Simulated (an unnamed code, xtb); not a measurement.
One start relaxed at several levels (xtb for GFN2-xTB, else the unnamed code in def2-TZVP; the unnamed code runs unrestricted): [SiH2Cl2]+ (intended: bonds Si1–Cl2, Si1–Cl3, Si1–H4, Si1–H5), positions of Si1 and Cl3 exchanged.

```xyz
5

Si    -0.9547    -1.0502     1.3112
Cl    -1.0052     1.3966    -0.8794
Cl     0.1342    -0.0238    -0.0296
H      1.2409     0.6185     0.6623
H      0.5848    -0.9412    -1.0647
```
Charge +1, spin multiplicity 2.

Bonds are judged by distance (1.2 times the sum of covalent radii, 1.32 for bridging hydrogen, 1.5 where pieces are held stiffly; atoms across a flat four-ring of two O, N, S or halogen bridges, and doubly bridged s-block atoms, are not joined).

The multiplicity alone is fixed; the levels may sit in different spatial states.

```csv
level,first stationary point,lowering from it (kcal/mol),final structure,point group,Cl–Si bonds (Å),Cl–H bonds (Å),lowest mode (cm⁻¹),"rough cost (core-s, shared machine)"
GFN2-xTB,minimum,0.0,"complex of ClHSi + ClH (closest contact Cl···H 1.9 Å, total charge +1)",C1,2.341,1.283 to 1.388,39,-
PBE,minimum,0.0,"complex of ClHSi + ClH (closest contact Cl···H 1.8 Å, total charge +1)",Cs,2.240,1.302 to 1.464,27,300
r2SCAN0,minimum,0.0,"complex of ClHSi + ClH (closest contact Cl···H 1.8 Å, total charge +1)",Cs,?,?,38,1000
```

Task: Estimate the withheld r2SCAN0 entries.

Result: 
- r2SCAN0, Cl–Si bonds (Å): 2.241
- r2SCAN0, Cl–H bonds (Å): 1.285 to 1.407

Which piece holds the charge and spin is not read from the run.
GFN2-xTB: Another start of this set ends 42.6 kcal/mol lower at this level (the intended structure, bonds Si1–Cl2, Si1–Cl3, Si1–H4, Si1–H5; C2v).
GFN2-xTB: This xTB method has no spin polarisation; the multiplicity only sets the occupations.
PBE: Another start of this set ends 31.5 kcal/mol lower at this level (the intended structure, bonds Si1–Cl2, Si1–Cl3, Si1–H4, Si1–H5; C2v).
PBE, r2SCAN0: At the end point <S²> = 0.76.
r2SCAN0: Another start of this set ends 33.7 kcal/mol lower at this level (the intended structure, bonds Si1–Cl2, Si1–Cl3, Si1–H4, Si1–H5; C1).
